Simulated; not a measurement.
Computed with an electronic-structure code on PBE0-D4/def2-TZVP structures; ΔE is electronic, products minus reactants. CBS: MP2 limit from def2 TZ/QZ plus the TZ coupled-cluster correction, frozen cores. This one scheme is used for every species. DFT in def2-TZVPP. B3LYP here is the variant with VWN-RPA as its local correlation; programs differ in this. For Se outer-core shells are correlated without core-valence functions, which leaves a few kJ/mol of doubt a bond. Scalar relativity is left out up to krypton. One conformer a species, not always the lowest.

`CC(O)[SeH]` + H–F → `OC(F)[SeH]` + CH₄  (substitution at a C–C bond)

```
             level  ΔE (kJ/mol)  difference from CCSD(T)/CBS
            PBE-D4         -9.5                        -22.0
         r2SCAN-D4        -13.5                        -26.0
          B3LYP-D4         -8.9                        -21.4
           ωB97X-V         -6.5                        -19.0
           ωB97M-V         -4.5                        -17.0
            B2PLYP         -6.0                        -18.5
               PBE        -14.2                        -26.7
            r2SCAN        -14.8                        -27.3
             B3LYP        -16.5                        -29.0
     HF/def2-TZVPP        -12.8                        -25.3
    MP2/def2-TZVPP         15.8                          3.3
SCS-MP2/def2-TZVPP          8.8                         -3.7
   CCSD/def2-TZVPP          6.4                         -6.1
     HF/def2-QZVPP        -11.6                        -24.1
SCS-MP2/def2-QZVPP         12.6                          0.1
      HF/CBS(def2)        -11.5                        -24.0
       CCSD(T)/CBS         12.5                            0
```

Largest T1 diagnostic among the species: 0.011.

The D4 term adds +7.6 kJ/mol with B3LYP and +4.1 kJ/mol with PBE0; it sums over pairs of atoms, weighted by their polarisabilities, and B3LYP, whose exchange is more repulsive, gets the larger term. From PBE to PBE0 (25 % exact exchange), in def2-TZVPP and without D4, ΔE moves by +7.8 kJ/mol. In def2-TZVPP, CCSD(T) changes the Hartree–Fock value by +19.5 kJ/mol (the triples alone add +0.3 kJ/mol) and MP2 changes it by +28.6 kJ/mol.

CCSD(T)/CBS has its own doubt, a few kJ/mol and more with outer-core shells, so smaller differences from it don't rank the levels.

Wall times of runs on species here (2 to 10 atoms): B97M-V/def2-TZVPP single point (3 runs), 0.45 to 29 s each on 2 threads; PBE0-D4/def2-TZVPP single point (4 runs), 0.15 to 12 s each on 2 to 4 threads; B3LYP-D4/def2-TZVPP single point (4 runs), 0.25 to 14 s each on 2 to 4 threads; wB97X-V/def2-TZVPP single point (4 runs), 0.4 to 28 s each on 2 to 4 threads; PBE0-D4/def2-TZVP relaxation (4 runs), 0.76 s to 2 min each on 2 to 4 threads; CCSD(T)/def2-TZVPP single point (4 runs), 0.25 s to 5.4 min each on 2 to 4 threads. They ran on AMD EPYC 7571 or Arm Neoverse V2 (where recorded). Some hosts were shared, and the program was a development build.
